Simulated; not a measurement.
Correlation energies from several functionals, in hartree. Species: S4+ [Ne] 3s2; Yb+ [Xe] 4f14 6s1; Be2+ [He]; Cn [Rn] 5f14 6d10 7s2. All-electron calculation, non-relativistic Kohn-Sham, r2SCAN, spin-polarised, spherical densities, point nucleus; meta-GGA in the generalised Kohn-Sham scheme. Program: a radial shooting solver on a logarithmic mesh with Libxc functionals. Every spin shell is full or empty, so the densities are truly spherical. Functionals are evaluated on that one density, not self-consistently.

| functional | S4+ | Yb+ | Be2+ | Cn |
|---|---|---|---|---|
| PW92 | -1.0300 | -7.0718 | -0.15029 | -12.205 |
| VWN5 | -1.0349 | -7.1016 | -0.15108 | -12.251 |
| Wigner | -0.63344 | -3.7061 | -0.10426 | -6.0871 |
| PBEsol | -0.53354 | -4.6091 | -0.058389 | -8.2435 |
| LYP | -0.52038 | -3.7083 | -0.049151 | -6.2575 |
| P86 | -0.51995 | -4.6234 | -0.048351 | -8.2968 |
| PW91 | -0.50197 | -4.4137 | -0.053267 | -7.9270 |
| TPSS | -0.45370 | -4.1048 | -0.046776 | -7.4180 |
| SCAN | -0.45459 | -4.1674 | -0.041543 | -7.4713 |
| B95 | -0.55464 | -5.0923 | -0.055849 | -9.2850 |
| Tao-Mo | -0.40952 | -4.0089 | -0.031754 | -7.2939 |

Time and hardware: 4 timed runs behind this took 0.07 to 0.31 s of wall time each, on one thread (processor not recorded).
